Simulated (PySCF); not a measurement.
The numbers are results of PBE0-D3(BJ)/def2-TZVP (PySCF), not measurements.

```python
import json, numpy as np
from pyscf import gto, dft
from fastk import lowrank_exchange
atoms = """
O      1.654408    -0.087546    -0.012003
Al     0.041212     0.380638     0.015150
O     -1.200510    -0.756010    -0.024522
F     -0.292229     1.987058     0.081910
H      1.923545    -1.003552    -0.050362
H     -2.126425    -0.520589    -0.010173
"""
def scf(charge, spin, dm0=None):
    mol = gto.M(atom=atoms, basis='def2-tzvp', ecp={}, charge=charge, spin=spin, verbose=4, max_memory=5040)
    mf = dft.KS(mol, xc='pbe0').density_fit(auxbasis="def2-universal-jkfit")
    mf.disp = 'd3bj'
    mf.grids.level = 3
    mf.conv_tol = 1e-8
    mf.max_cycle = 60
    mf.kernel(dm0)
    if not mf.converged:
        mf = mf.newton().run(mf.mo_coeff, mf.mo_occ).undo_soscf()
    return mf
mf = scf(0, 0)
lowrank_exchange(mf)  # same exchange matrices as the stock routine, built faster for response steps
e, occ = np.ravel(mf.mo_energy), np.ravel(mf.mo_occ)
ev = 27.211386245988
occupied, empty = np.sort(e[occ > 0]) * ev, np.sort(e[occ == 0]) * ev
print("highest occupied levels (eV):", np.round(occupied[-6:], 3))
print("lowest empty levels (eV):", np.round(empty[:6], 3))
res = dict(converged=bool(mf.converged), energy=mf.e_tot, dispersion=float(mf.get_dispersion()) if mf.do_disp() else 0.0, nlc=bool(mf.do_nlc()), nao=mf.mol.nao, cycles=mf.cycles,
           occupied=occupied[-8:].tolist(), empty=empty[:8].tolist(), dipole=mf.dip_moment().tolist(), s2=float(mf.spin_square()[0]),
           mulliken=mf.mulliken_pop(verbose=3)[1].tolist(), meta_lowdin=mf.mulliken_meta(verbose=3)[1].tolist())
mf.grids = dft.gen_grid.Grids(mf.mol).set(level=1).build()  # coarser grid for the response steps
for singlet, n in ((True, 6), (False, 3)):
    td = mf.TDA(); td.singlet = singlet; td.nstates = n; td.conv_tol = 1e-4; td.kernel(); td.analyze(verbose=3)
    res["singlets" if singlet else "triplets"] = dict(e=(td.e * ev).tolist(), converged=np.ravel(td.converged).tolist(), f=td.oscillator_strength().tolist() if singlet else None)
dm = mf.make_rdm1()
res["vertical"] = []
for charge, spin in [(1, 1)]:
    ion = scf(charge, spin, np.array([dm / 2, dm / 2]) if dm.ndim == 2 else dm.sum(0))
    res["vertical"].append(dict(charge=charge, spin=spin, energy=ion.e_tot, converged=bool(ion.converged), s2=float(ion.spin_square()[0]), homo=float(np.ravel(ion.mo_energy)[np.ravel(ion.mo_occ) > 0].max() * ev)))
json.dump(res, open("result.json", "w"))
```

Output (fastk is a local helper that only speeds up exchange builds; the second block of atomic charges is the meta-Löwdin one):

```
nuclear repulsion = 161.399425795679
number of shells = 54
number of NR pGTOs = 217
number of NR cGTOs = 142
basis = def2-tzvp
ecp = {}

******** <class 'pyscf.df.df_jk.DFRKS'> ********
method = DFRKS
initial guess = minao
damping factor = 0
level_shift factor = 0
DIIS = <class 'pyscf.scf.diis.CDIIS'>
diis_start_cycle = 1
diis_space = 8
diis_damp = 0
SCF conv_tol = 1e-08
SCF conv_tol_grad = None
SCF max_cycles = 60
direct_scf = False
XC library pyscf.dft.libxc version 7.1.2
    S. Lehtola, C. Steigemann, M. J. T. Oliveira, and M. A. L. Marques,  SoftwareX 7, 1–5 (2018)
XC functionals = pbe0
    C. Adamo and V. Barone,  J. Chem. Phys. 110, 6158 (1999)
    M. Ernzerhof and G. E. Scuseria,  J. Chem. Phys. 110, 5029 (1999)
radial grids:
    Treutler-Ahlrichs [JCP 102, 346 (1995); DOI:10.1063/1.469408] (M4) radial grids

becke partition: Becke, JCP 88, 2547 (1988); DOI:10.1063/1.454033
grids dens level: 3
symmetrized grids: False
small_rho_cutoff = 0
Initial guess from minao.
tot grids = 81224
******** <class 'pyscf.df.df.DF'> ********
auxbasis = def2-universal-jkfit
Calc dispersion correction with DFTD3.
Parameters: xc=pbe0, version=d3bj, atm=False
init E= -493.946285441158
  HOMO = -0.462995644264329  LUMO = -0.104583191653916  gap/eV = 9.75290
cycle= 1 E= -493.625923133704  delta_E= 0.32  |g|=  1.2  |ddm|= 2.13
  HOMO = -0.175793766899525  LUMO = 0.00709684958262358  gap/eV = 4.97671
cycle= 2 E= -493.228463016987  delta_E= 0.397  |g|= 1.93  |ddm|= 1.41
  HOMO = -0.35330346409843  LUMO = -0.0287828469038389  gap/eV = 8.83066
cycle= 3 E= -493.872044656244  delta_E= -0.644  |g|= 0.0723  |ddm|= 0.906
  HOMO = -0.340745902680994  LUMO = -0.0278371726588495  gap/eV = 8.51468
cycle= 4 E= -493.872606832748  delta_E= -0.000562  |g|= 0.0591  |ddm|= 0.0611
  HOMO = -0.343984284748855  LUMO = -0.0273748647566951  gap/eV = 8.61538
cycle= 5 E= -493.873110438742  delta_E= -0.000504  |g|= 0.0091  |ddm|= 0.0247
  HOMO = -0.343525020207725  LUMO = -0.0269706275845257  gap/eV = 8.61388
cycle= 6 E= -493.873123249099  delta_E= -1.28e-05  |g|= 0.00158  |ddm|= 0.00624
  HOMO = -0.343815033391255  LUMO = -0.0270863006196385  gap/eV = 8.61863
cycle= 7 E= -493.873123681981  delta_E= -4.33e-07  |g|= 0.000323  |ddm|= 0.00105
  HOMO = -0.343810459274038  LUMO = -0.0270701032758784  gap/eV = 8.61894
cycle= 8 E= -493.873123692799  delta_E= -1.08e-08  |g|= 0.00016  |ddm|= 0.000254
  HOMO = -0.343808590415677  LUMO = -0.0270683420318456  gap/eV = 8.61894
cycle= 9 E= -493.873123696953  delta_E= -4.15e-09  |g|= 3.79e-05  |ddm|= 8.36e-05
  HOMO = -0.343805176200686  LUMO = -0.0270690849274764  gap/eV = 8.61883
Extra cycle  E= -493.873123696599  delta_E= 3.54e-10  |g|= 6e-05  |ddm|= 4.3e-05
converged SCF energy = -493.873123696599
highest occupied levels (eV): [-11.639 -11.555 -10.028 -10.016  -9.804  -9.355]
lowest empty levels (eV): [-0.737  0.718  1.4    1.891  3.083  3.7  ]
Calc dispersion correction with DFTD3.
Parameters: xc=pbe0, version=d3bj, atm=False
Dipole moment(X, Y, Z, Debye): -0.95662, -1.64737, -0.06168
 ** Mulliken atomic charges  **
charge of    0O =     -0.54500
charge of    1Al =      0.78698
charge of    2O =     -0.54558
charge of    3F =     -0.34774
charge of    4H =      0.32598
charge of    5H =      0.32537
 ** Mulliken atomic charges  **
charge of    0O =     -0.78630
charge of    1Al =      1.40415
charge of    2O =     -0.79314
charge of    3F =     -0.54372
charge of    4H =      0.35990
charge of    5H =      0.35910
tot grids = 26960

******** <class 'pyscf.tdscf.rks.TDA'> for <class 'pyscf.df.df_jk.DFRKS'> ********
nstates = 6 singlet
deg_eia_thresh = 1.000e-03
wfnsym = None
conv_tol = 0.0001
eigh lindep = 1e-12
eigh level_shift = 0
eigh max_cycle = 100

Excitation energies (eV)
[6.98681489 7.55626681 7.78189323 7.84145767 9.09496768 9.12308215]

** Singlet excitation energies and oscillator strengths **
Excited State   1:      6.98681 eV    177.45 nm  f=0.0001
Excited State   2:      7.55627 eV    164.08 nm  f=0.1110
Excited State   3:      7.78189 eV    159.32 nm  f=0.0233
Excited State   4:      7.84146 eV    158.11 nm  f=0.0719
Excited State   5:      9.09497 eV    136.32 nm  f=0.0488
Excited State   6:      9.12308 eV    135.90 nm  f=0.0002

******** <class 'pyscf.tdscf.rks.TDA'> for <class 'pyscf.df.df_jk.DFRKS'> ********
nstates = 3 triplet
deg_eia_thresh = 1.000e-03
wfnsym = None
conv_tol = 0.0001
eigh lindep = 1e-12
eigh level_shift = 0
eigh max_cycle = 100

Excitation energies (eV)
[6.64049234 6.99885203 7.3074939 ]

** Triplet excitation energies and oscillator strengths **
Excited State   1:      6.64049 eV    186.71 nm  f=0.0000
Excited State   2:      6.99885 eV    177.15 nm  f=0.0000
Excited State   3:      7.30749 eV    169.67 nm  f=0.0000

nuclear repulsion = 161.399425795679
number of shells = 54
number of NR pGTOs = 217
number of NR cGTOs = 142
basis = def2-tzvp
ecp = {}

******** <class 'pyscf.df.df_jk.DFUKS'> ********
method = DFUKS
initial guess = minao
damping factor = 0
level_shift factor = 0
DIIS = <class 'pyscf.scf.diis.CDIIS'>
diis_start_cycle = 1
diis_space = 8
diis_damp = 0
SCF conv_tol = 1e-08
SCF conv_tol_grad = None
SCF max_cycles = 60
direct_scf = False
number electrons alpha = 20  beta = 19
XC library pyscf.dft.libxc version 7.1.2
    S. Lehtola, C. Steigemann, M. J. T. Oliveira, and M. A. L. Marques,  SoftwareX 7, 1–5 (2018)
XC functionals = pbe0
    C. Adamo and V. Barone,  J. Chem. Phys. 110, 6158 (1999)
    M. Ernzerhof and G. E. Scuseria,  J. Chem. Phys. 110, 5029 (1999)
radial grids:
    Treutler-Ahlrichs [JCP 102, 346 (1995); DOI:10.1063/1.469408] (M4) radial grids

becke partition: Becke, JCP 88, 2547 (1988); DOI:10.1063/1.454033
grids dens level: 3
symmetrized grids: False
small_rho_cutoff = 0
tot grids = 81224
******** <class 'pyscf.df.df.DF'> ********
auxbasis = def2-universal-jkfit
Calc dispersion correction with DFTD3.
Parameters: xc=pbe0, version=d3bj, atm=False
init E= -493.873123696599
  alpha nocc = 20  HOMO = -0.343809679932975  LUMO = -0.0270686183627999
  beta  nocc = 19  HOMO = -0.360292828746172  LUMO = -0.343809679932976

WARN: HOMO -0.343809679932975 >= LUMO -0.343809679932976

cycle= 1 E= -493.377110889372  delta_E= 0.496  |g|= 0.361  |ddm|= 0.457
  alpha nocc = 20  HOMO = -0.608958466358203  LUMO = -0.286543847570194
  beta  nocc = 19  HOMO = -0.611004328560783  LUMO = -0.608769943868299

WARN: HOMO -0.608958466358203 >= LUMO -0.608769943868299

cycle= 2 E= -492.8776273491  delta_E= 0.499  |g|=  1.1  |ddm|= 0.81
  alpha nocc = 20  HOMO = -0.663916663169206  LUMO = -0.268662934653911
  beta  nocc = 19  HOMO = -0.618612382622418  LUMO = -0.566100086051185
  HOMO = -0.618612382622  LUMO = -0.566100086051  gap/eV = 1.42893
cycle= 3 E= -493.389731643225  delta_E= -0.512  |g|= 0.376  |ddm|= 0.735
  alpha nocc = 20  HOMO = -0.65805110848832  LUMO = -0.258915067481595
  beta  nocc = 19  HOMO = -0.604298440503361  LUMO = -0.544344954320238
  HOMO = -0.604298440503  LUMO = -0.54434495432  gap/eV = 1.63142
cycle= 4 E= -493.407929870756  delta_E= -0.0182  |g|= 0.259  |ddm|= 0.258
  alpha nocc = 20  HOMO = -0.646021649385021  LUMO = -0.255500880868325
  beta  nocc = 19  HOMO = -0.594058550036668  LUMO = -0.540212044395076
  HOMO = -0.594058550037  LUMO = -0.540212044395  gap/eV = 1.46524
cycle= 5 E= -493.429594405853  delta_E= -0.0217  |g|= 0.139  |ddm|= 0.204
  alpha nocc = 20  HOMO = -0.630788999394049  LUMO = -0.250271589704042
  beta  nocc = 19  HOMO = -0.587310688235468  LUMO = -0.53001742172151
  HOMO = -0.587310688235  LUMO = -0.530017421722  gap/eV = 1.55903
cycle= 6 E= -493.437836292682  delta_E= -0.00824  |g|= 0.0356  |ddm|= 0.0765
  alpha nocc = 20  HOMO = -0.622000454397571  LUMO = -0.252790941090183
  beta  nocc = 19  HOMO = -0.587818379601848  LUMO = -0.527110388224926
  HOMO = -0.587818379602  LUMO = -0.527110388225  gap/eV = 1.65195
cycle= 7 E= -493.438353470104  delta_E= -0.000517  |g|= 0.0137  |ddm|= 0.0216
  alpha nocc = 20  HOMO = -0.6195138863822  LUMO = -0.252868516039349
  beta  nocc = 19  HOMO = -0.587763754374369  LUMO = -0.526584965965874
  HOMO = -0.587763754374  LUMO = -0.526584965966  gap/eV = 1.66476
cycle= 8 E= -493.438420345759  delta_E= -6.69e-05  |g|= 0.00715  |ddm|= 0.00672
  alpha nocc = 20  HOMO = -0.617571673909823  LUMO = -0.252940262230673
  beta  nocc = 19  HOMO = -0.587628049169202  LUMO = -0.526558229329183
  HOMO = -0.587628049169  LUMO = -0.526558229329  gap/eV = 1.66179
cycle= 9 E= -493.438439907017  delta_E= -1.96e-05  |g|= 0.00275  |ddm|= 0.00335
  alpha nocc = 20  HOMO = -0.617060940688629  LUMO = -0.252940009590091
  beta  nocc = 19  HOMO = -0.587628480680763  LUMO = -0.526535366028959
  HOMO = -0.587628480681  LUMO = -0.526535366029  gap/eV = 1.66243
cycle= 10 E= -493.438442396086  delta_E= -2.49e-06  |g|= 0.00141  |ddm|= 0.00114
  alpha nocc = 20  HOMO = -0.617190281591398  LUMO = -0.25292632317241
  beta  nocc = 19  HOMO = -0.587660893689654  LUMO = -0.52654982261987
  HOMO = -0.58766089369  LUMO = -0.52654982262  gap/eV = 1.66292
cycle= 11 E= -493.438443046418  delta_E= -6.5e-07  |g|= 0.000692  |ddm|= 0.000493
  alpha nocc = 20  HOMO = -0.617198238206346  LUMO = -0.252925828193462
  beta  nocc = 19  HOMO = -0.587666283613262  LUMO = -0.526540237094288
  HOMO = -0.587666283613  LUMO = -0.526540237094  gap/eV = 1.66332
cycle= 12 E= -493.438443247249  delta_E= -2.01e-07  |g|= 0.000137  |ddm|= 0.000334
  alpha nocc = 20  HOMO = -0.617195582693658  LUMO = -0.252927077412018
  beta  nocc = 19  HOMO = -0.587666087220084  LUMO = -0.526538660359314
  HOMO = -0.58766608722  LUMO = -0.526538660359  gap/eV = 1.66336
cycle= 13 E= -493.438443254166  delta_E= -6.92e-09  |g|= 6.18e-05  |ddm|= 7.03e-05
  alpha nocc = 20  HOMO = -0.617199063208322  LUMO = -0.25292769099751
  beta  nocc = 19  HOMO = -0.587667010185058  LUMO = -0.52653852623807
  HOMO = -0.587667010185  LUMO = -0.526538526238  gap/eV = 1.66339
Extra cycle  E= -493.438443209937  delta_E= 4.42e-08  |g|= 0.000316  |ddm|= 0.000217
converged SCF energy = -493.438443209937  <S^2> = 0.76499026  2S+1 = 2.0149345
```

Cost: very roughly 80 core-seconds.
